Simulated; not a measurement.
Results of a calculation; reference values are marked as such.
The carbon ion C3+, 3 electrons, occupied as [He] 2s1 (the NIST ground configuration).

Code: a radial shooting solver on a logarithmic mesh with Libxc functionals. Model: non-relativistic Kohn-Sham, PBE, spin-polarised, spherical densities, point nucleus; open shells are filled with parallel spins first.

Energy parts (eV):
total: -945.051
kinetic: 943.567
electron-nucleus: -2035.311
Hartree: 254.129
exchange-correlation: -107.436

Orbitals (lengths in bohr, moments of r in powers of bohr; <r^-3> diverges for s and p1/2):
orbital,occ.,eigenvalue (eV),<r>,<r^-3>,<r^4>,<1/r>
1s up,1,-332.0484,0.2694,-,0.02535,5.663
1s down,1,-330.9521,0.2693,-,0.02514,5.662
2s up,1,-57.6876,1.273,-,6.061,1.141

The highest occupied level is 2s up at -57.688 eV. Spin moment in Bohr magnetons: 1. The density falls to 0.001 e/bohr^3 at r = 2.45 bohr. Virial ratio -V/T = 2.00157. The electron density at the nucleus is 127.8 e/bohr^3. Summed over all electrons, <r^2> = 2.091 bohr^2, which gives a Langevin (diamagnetic) susceptibility term of -1.66 x 10^-6 cm^3/mol.

The run behind this took 0.07 s (wall time) on one thread (processor not recorded).
